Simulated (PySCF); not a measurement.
These 3 structures share the formula C10H9F. Computed with PBE0-D3(BJ)/def2-SVP geometry optimisation, gas phase in PySCF. One conformer each; no zero-point energy, no entropy. No frequencies were run at this level. Point groups hold within 0.08 Å.

Question: Rank from lowest to highest electronic energy at this level (kcal/mol).
A. `[F:1][CH2:2][C:3]1=[CH:4][CH2:5][c:6]2[cH:7][cH:8][cH:9][cH:10][c:11]21` with F1–C2–C3–C4 1°
B. `[F:1][c:2]1[cH:3][cH:4][cH:5][c:6]([C@:7]23[CH2:8][C@H:9]2[CH2:10]3)[cH:11]1` with C5–C6–C7–C8 -9°
C. `[F:1][CH2:2][c:3]1[cH:4][cH:5][cH:6][c:7]2[c:8]1[CH2:9][CH:10]=[CH:11]2` with F1–C2–C3–C4 132°

Answer: A (0.0), C (0.9), B (37.3).

As drawn, the lowest has a C=C bond outside aromatic rings, which the highest lacks; the highest has a three-membered ring and a quaternary carbon, which the lowest lacks. Neighbours under 2.5 kcal/mol apart (FCC1=CCc2ccccc21 and FCc1cccc2c1CC=C2) can change places with a better method, another conformer or zero-point energy.

```json
{"SMILES": "FCC1=CCc2ccccc21", "E (Eh)": "-485.42881", "E rel (kcal/mol)": "0.0", "dipole (D)": "1.27", "point group": "Cs", "A, B, C (MHz)": "2424, 779.9, 594.4"}
{"SMILES": "FCc1cccc2c1CC=C2", "E (Eh)": "-485.42738", "E rel (kcal/mol)": "0.9", "dipole (D)": "1.13", "point group": "C1", "A, B, C (MHz)": "1543, 1169, 685.8"}
{"SMILES": "Fc1cccc([C@]23C[C@H]2C3)c1", "E (Eh)": "-485.36929", "E rel (kcal/mol)": "37.3", "dipole (D)": "1.55", "point group": "C1", "A, B, C (MHz)": "2412, 735.8, 583.8"}
```

Run times: 3 timed runs behind this (PBE0-D3(BJ)/def2-SVP geometry optimisation; inputs of 20 atoms) took 2.8 to 16 min of wall time each, on one thread of Arm Neoverse V2 (where recorded). Some hosts were shared with other jobs, which can slow a run.
